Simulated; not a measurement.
Values are calculated unless marked as measured or tabulated.
Problem. Md2.75+, configuration [Rn] 5f10.75 7s1.5 (fractional occupations, a model configuration). Level of theory: scalar-relativistic Kohn-Sham, PBEsol, spin-unpolarised, spherical densities, finite nucleus; Fermi nuclear charge, rms radius 5.89 fm (estimated from 0.836 A^(1/3) + 0.57 fm) (a radial shooting solver on a logarithmic mesh with Libxc functionals). Some entries of the table are withheld. Estimate them.

orbital   occ.  eigenvalue (eV)  <r^2> (bohr^2)
1s           2        -146203.3       0.0001989
2s           2        -28400.78        0.002932
2p           6        -22733.80             (1)
3s           2        -7406.178         0.01884
3p           6        -5865.744         0.02106
3d          10        -4716.435         0.01770
4s           2        -2012.213         0.08524
4p           6        -1510.963          0.1024
4d          10        -1073.109          0.1106
4f          14        -633.0914          0.1040
5s           2        -493.6918          0.3450
5p           6        -331.9364          0.4466
5d          10        -180.7408          0.5973
6s           2         -97.1702           1.602
6p           6         -57.8755           2.479
5f       10.75         -42.3316           1.183
7s         1.5         -25.5888             (2)

Solution. 
(1) 2p <r^2> (bohr^2): 0.002775
(2) 7s <r^2> (bohr^2): 8.717

The run behind this took 0.17 s of wall time on one thread (processor not recorded).
